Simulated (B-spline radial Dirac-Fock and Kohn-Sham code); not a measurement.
## Scattering functions of Md

System: atomic mendelevium, configuration 1s2 2s2 2p6 3s2 3p6 3d10 4s2 4p6 4d10 4f14 5s2 5p6 5d10 5f13 6s2 6p6 7s2.

These are calculated numbers from an atomic code on a B-spline grid; the model is Dirac-Fock orbitals of the configuration average with a finite nucleus. f₀ is the Fourier transform of the spherical electron density, S the Waller-Hartree incoherent function, and s = sin θ/λ. The electron scattering factor follows from the Mott-Bethe formula f_e = 0.023934 Å⁻¹·(Z − f₀)/s².

| s (Å⁻¹) | f₀ | S | f_e (Å) |
| --- | --- | --- | --- |
| 0 | 101.000 | 0.000 | – |
| 0.05 | 99.460 | 2.016 | 14.747 |
| 0.1 | 95.842 | 5.556 | 12.344 |
| 0.15 | 91.437 | 9.056 | 10.172 |
| 0.2 | 86.696 | 12.367 | 8.559 |
| 0.25 | 81.823 | 15.340 | 7.344 |
| 0.3 | 77.034 | 18.069 | 6.373 |
| 0.35 | 72.503 | 20.673 | 5.568 |
| 0.4 | 68.327 | 23.179 | 4.888 |
| 0.45 | 64.532 | 25.570 | 4.310 |
| 0.5 | 61.106 | 27.843 | 3.819 |
| 0.6 | 55.213 | 32.087 | 3.044 |
| 0.7 | 50.342 | 36.010 | 2.474 |
| 0.8 | 46.243 | 39.625 | 2.048 |
| 0.9 | 42.739 | 42.953 | 1.722 |
| 1 | 39.696 | 46.041 | 1.467 |
| 1.1 | 37.010 | 48.924 | 1.266 |
| 1.2 | 34.597 | 51.600 | 1.104 |
| 1.4 | 30.351 | 56.253 | 0.863 |
| 1.6 | 26.665 | 60.001 | 0.695 |
| 1.8 | 23.461 | 63.085 | 0.573 |
| 2 | 20.755 | 65.768 | 0.480 |
| 2.5 | 16.106 | 71.579 | 0.325 |
| 3 | 13.593 | 76.496 | 0.232 |
| 3.5 | 11.912 | 80.467 | 0.174 |
| 4 | 10.402 | 83.524 | 0.136 |
| 5 | 7.729 | 87.772 | 0.089 |
| 6 | 5.992 | 90.670 | 0.063 |

f₀ starts at the number of electrons, 101, and has fallen to half at s ≈ 0.70 Å⁻¹. The sum of ⟨r²⟩ over the electrons is 90.28 bohr². It fixes the forward electron scattering factor, f_e(0) = (a₀/3)Σ⟨r²⟩ = 15.925 Å.
